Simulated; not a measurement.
Reactions of CH₆FNSiTe, SMILES `N[SiH2]C(F)[TeH]`.

Program: an electronic-structure code. Geometries: PBE0-D4/def2-TZVP. ΔE: electronic, gas phase. CCSD(T)/CBS is the MP2 limit (def2-TZVPP, def2-QZVPP) plus CCSD(T) − MP2 in def2-TZVPP, frozen cores. This one scheme is used for every species, atoms too. Open shells (•) are unrestricted, without spin–orbit coupling. Spin–orbit coupling would lower the free atoms: a little for C, F, Si; strongly for Te. def2 core potentials past Kr. Bonds to Se, Te are less sure, by a few kJ/mol each and by 10 to 20 or more in all where they break to atoms, as the def2 sets lack core-valence functions. Scalar relativity is left out up to krypton. One conformer a species, not always the lowest.

```csv
reaction,CCSD/CBS(def2) (kJ/mol),CCSD(T)/CBS(def2) (kJ/mol)
`N[SiH2]C(F)[TeH]` + PH₃ → `P[TeH]` + `N[SiH2]CF`,-55,-51
`N[SiH2]C(F)[TeH]` + CH₃SH → `SC[TeH]` + `N[SiH2]CF`,14,17
`N[SiH2]C(F)[TeH]` + HCl → `FC(Cl)[TeH]` + `N[SiH3]`,74,75
`N[SiH2]C(F)[TeH]` + `CC[SeH]` → `CC([SeH])[TeH]` + `N[SiH2]CF`,13,13
`N[SiH2]C(F)[TeH]` + `N[Si](O)(F)F` → `N[SiH2]O[Si](N)(F)F` + `FC[TeH]`,-131,-127
`N[SiH2]C(F)[TeH]` + `CON` → `CO[SiH2]N` + `NC(F)[TeH]`,-283,-279
`N[SiH2]C(F)[TeH]` + `OB[SiH3]` → `OB[TeH]` + `N[SiH2]C(F)[SiH3]`,-85,-83
`N[SiH2]C(F)[TeH]` → `NC([TeH])[SiH2]F`,-114,-115
`N[SiH2]C(F)[TeH]` + `N[SiH](O)O` → `N[SiH2]O[SiH](N)O` + `FC[TeH]`,-131,-128
`N[SiH2]C(F)[TeH]` → C• + F• + 6 H• + N• + Si• + Te•,3500,3563
```

Largest T1 diagnostic: 0.014, for `OB[SiH3]`.

Wall times of runs on species here (2 to 14 atoms): PBE0-D4/def2-TZVPP single point (23 runs), 0.2 to 8.5 s each on 2 to 4 threads, plus one NVIDIA H100 GPU for 2 of the runs; PBE0-D4/def2-TZVP vibrational analysis (17 runs), 1.5 s to 4.3 min each on 2 to 4 threads. They ran on various AMD EPYC, Arm Neoverse and Intel Xeon processors (where recorded). Some hosts and some GPUs were shared with other jobs. The program was a development build.
